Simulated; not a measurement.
# Telling isomers of CHBFN apart by their spectra

These gas-phase data were calculated for one isomer of CHBFN at BLYP-D3(BJ)/def2-SVP (harmonic, unscaled wavenumbers; equilibrium rotational constants with average atomic masses):

```
rotational constants            : 38.39, 6.412, 5.494 GHz
all wavenumbers above 1500 cm⁻¹ : 3041, 1704
```

Candidates:

(1) `FB1C=N1`, a singlet
(2) `N#CBF`, a singlet
(3) `[C-]#[N+]BF`, a singlet

Problem. Which candidate do the data belong to?

Solution. Candidate (1). No mode falls between 2350 and 2900 cm⁻¹, where the B–H stretch of (2), (3) would stand.

The same quantities for all candidates:

```
     rotational constants (GHz)  wavenumbers above 1500 cm⁻¹  E above the lowest, BLYP-D3(BJ)/def2-SVP (kcal/mol)
(1)         38.39, 6.412, 5.494                   3041, 1704                                                 21.1
(2)         53.12, 4.321, 3.996                   2604, 2247                                                  0.0
(3)          53.4, 4.882, 4.473                   2621, 2123                                                  0.0
```

Harmonic stretches to hydrogen usually lie a few per cent above observed fundamentals. Programs: an electronic-structure code.

Timing: 6 timed runs behind this (inputs of 5 atoms) needed 6.9 to 21 s of wall time each (median 15 s), on one thread of Arm Neoverse V1. Launch command: `dft run input.yaml --threads 1 --pin off --max-ram 2610MiB --events-out events.jsonl --progress --plain --runs-dir runs`. The hosts were shared, and the program was a development build.
